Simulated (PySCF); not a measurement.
**Magnetisability: `C1C[C@H]2CCN(C2)[SiH2]1`, C6H13NSi**

Molfile (atoms numbered from 1):
```
C6H13NSi
     RDKit          3D

 21 22  0  0  0  0  0  0  0  0999 V2000
    1.7418   -0.5182    0.1077 C   0  0  0  0  0  0  0  0  0  0  0  0
    0.8211   -1.0189   -1.0147 C   0  0  0  0  0  0  0  0  0  0  0  0
   -0.6516   -0.6107   -0.8718 C   0  0  1  0  0  0  0  0  0  0  0  0
   -1.2375   -0.9052    0.5207 C   0  0  0  0  0  0  0  0  0  0  0  0
   -1.2716    0.4770    1.2133 C   0  0  0  0  0  0  0  0  0  0  0  0
   -0.4590    1.3553    0.3894 N   0  0  0  0  0  0  0  0  0  0  0  0
   -0.7964    0.9145   -0.9525 C   0  0  0  0  0  0  0  0  0  0  0  0
    1.2590    1.2515    0.6384 Si  0  0  0  0  0  4  0  0  0  0  0  0
    1.6521   -1.1842    0.9686 H   0  0  0  0  0  0  0  0  0  0  0  0
    2.7755   -0.5982   -0.2287 H   0  0  0  0  0  0  0  0  0  0  0  0
    0.8818   -2.1107   -1.0734 H   0  0  0  0  0  0  0  0  0  0  0  0
    1.1801   -0.6258   -1.9702 H   0  0  0  0  0  0  0  0  0  0  0  0
   -1.2227   -1.1072   -1.6608 H   0  0  0  0  0  0  0  0  0  0  0  0
   -2.2391   -1.3277    0.4449 H   0  0  0  0  0  0  0  0  0  0  0  0
   -0.6170   -1.6085    1.0725 H   0  0  0  0  0  0  0  0  0  0  0  0
   -2.2957    0.8680    1.2247 H   0  0  0  0  0  0  0  0  0  0  0  0
   -0.9030    0.4490    2.2373 H   0  0  0  0  0  0  0  0  0  0  0  0
   -1.8339    1.1937   -1.1701 H   0  0  0  0  0  0  0  0  0  0  0  0
   -0.1480    1.3714   -1.6979 H   0  0  0  0  0  0  0  0  0  0  0  0
    1.5119    1.4835    2.0583 H   0  0  0  0  0  0  0  0  0  0  0  0
    1.8431    2.2686   -0.2362 H   0  0  0  0  0  0  0  0  0  0  0  0
  1  2  1  0
  2  3  1  0
  3  4  1  0
  4  5  1  0
  5  6  1  0
  6  7  1  0
  6  8  1  0
  8  1  1  0
  7  3  1  0
  1  9  1  0
  1 10  1  0
  2 11  1  0
  2 12  1  0
  3 13  1  6
  4 14  1  0
  4 15  1  0
  5 16  1  0
  5 17  1  0
  7 18  1  0
  7 19  1  0
  8 20  1  0
  8 21  1  0
M  END
```

Level of theory: GIAO PBE0/pcSseg-1 magnetisability, rotational g tensor and spin-rotation constants, non-relativistic, gas phase in PySCF 2.14.0. Geometry: GFN2-xTB.

Question: What are the magnetisability and the molar susceptibility?

Answer: Isotropic -1461 × 10⁻³⁰ J/T², or -88.0 × 10⁻⁶ cm³/mol; principal values -1575, -1499, -1308 × 10⁻³⁰ J/T², anisotropy 238 × 10⁻³⁰ J/T² (root of half the summed squared differences of the principal values). The susceptibility is in cgs units.

Question: Split it along the inertial axes a, b, c into diamagnetic and paramagnetic parts about the centre of mass, with the quadrupole moment.

Answer: 
| axis | χ (10⁻⁶ cm³/mol) | diamagnetic (10⁻⁶ cm³/mol) | paramagnetic (10⁻⁶ cm³/mol) | summed x² of all electrons (Å²) | quadrupole Θ (D Å) |
| --- | --- | --- | --- | --- | --- |
| a | -92.2 | -667.3 | 575.1 | 119.3 | +2.62 |
| b | -91.1 | -744.2 | 653.1 | 101.2 | -4.09 |
| c | -80.7 | -935.5 | 854.8 | 56.1 | +1.48 |

Anisotropies 2χaa − χbb − χcc = -12.6 and 2χbb − χaa − χcc = -9.3 × 10⁻⁶ cm³/mol. Θ is traceless in Buckingham's convention.

Question: And the rotational g tensor?

Answer: 
| axis | rotational constant (GHz) | g | nuclear part | electronic part |
| --- | --- | --- | --- | --- |
| a | 2.3636 | -0.0152 | 0.6234 | -0.6386 |
| b | 2.0443 | -0.0104 | 0.6168 | -0.6272 |
| c | 1.5372 | -0.0177 | 0.5996 | -0.6173 |

Asymmetric top; isotopes 12C, 1H, 14N, 28Si; no vibrational averaging.

Run time: the PySCF run behind this (21 atoms in its input) needed 45 s of wall time on one thread of Arm Neoverse V2, with a peak memory of 1 GiB. The host was shared with other jobs, which can slow a run.
